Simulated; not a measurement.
Reaction (substitution at a C–N bond): `CC(=O)N(C)C` + `O[Si]O` → `CO[Si]O` + `CNC(C)=O`

Isolated molecules relaxed with PBE0-D4/def2-TZVP; ΔE leaves out vibrations. CBS: MP2 limit from def2 TZ/QZ plus the TZ coupled-cluster correction, frozen cores. This one scheme is used for every species. DFT in def2-TZVPP. B3LYP here is the variant with VWN-RPA as its local correlation; programs differ in this. Each species was taken in one conformer, which may not be the lowest.

Task: Is it downhill or uphill in electronic energy at CCSD(T)/CBS, and by how much? (Estimate.)

Result: The calculation gave: Uphill: ΔE = +6.8 kcal/mol.

Task: What do these levels give: PBE-D4, PBE0-D4, ωB97M-V, B3LYP, CCSD/def2-TZVPP, CCSD(T)/def2-TZVPP? (Best estimate.)

Result: Computed: PBE-D4 5.9, PBE0-D4 6.1, ωB97M-V 6.1, B3LYP 3.8, CCSD/def2-TZVPP 6.1, CCSD(T)/def2-TZVPP 6.6 kcal/mol.

Largest T1 diagnostic among the species: 0.015.

The D4 term adds +1.2 kcal/mol with B3LYP and +0.7 kcal/mol with PBE0; it sums over pairs of atoms, weighted by their polarisabilities, and B3LYP, whose exchange is more repulsive, gets the larger term. In def2-TZVPP, CCSD(T) changes the Hartree–Fock value by +4.4 kcal/mol (the triples alone add +0.5 kcal/mol) and MP2 changes it by +5.5 kcal/mol.

Wall-clock times of runs on species here: PBE0-D4/def2-TZVP vibrational analysis (3 runs), 16 s to 5.4 min each. They ran on 2 threads of AMD EPYC 7R13 (where recorded), plus one NVIDIA H100 GPU for one of the runs. Some shared hosts and GPUs; development build.
